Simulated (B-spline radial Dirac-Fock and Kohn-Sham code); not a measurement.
X-ray emission lines of Ds⁷⁹⁺

System: Ds⁷⁹⁺ in the configuration [Ar] 3d10 4s2 4p1 (predicted ground configuration).

These are calculated numbers from an atomic code on a B-spline grid; the model is Dirac-Fock (average of configuration) total-energy differences with a finite nucleus, the Breit interaction including its frequency dependence, and self-energy and vacuum-polarisation corrections. A line energy is the difference of two single-hole energies; the list is a selection of electric-dipole transitions between resolved j subshells. Electron correlation is not included.

| line | energy (eV) | wavelength (Å) |
| --- | --- | --- |
| Kβ1 | 175168.0 | 0.070780 |
| Kβ3 | 172714.0 | 0.071786 |
| Kα1 | 155748.2 | 0.079606 |
| Kα2 | 146042.9 | 0.084896 |
| Lγ5 | 34018.1 | 0.36447 |
| Lβ3 | 30171.6 | 0.41093 |
| Lβ1 | 29804.2 | 0.41600 |
| Lβ4 | 27717.6 | 0.44731 |
| Lη | 26196.3 | 0.47329 |
| Lβ6 | 24312.9 | 0.50995 |
| Lα1 | 20533.2 | 0.60382 |
| Lα2 | 20098.9 | 0.61687 |
| Lℓ | 16491.1 | 0.75183 |
| M2-N1 | 7347.1 | 1.6875 |
| M3-N1 | 4893.1 | 2.5339 |
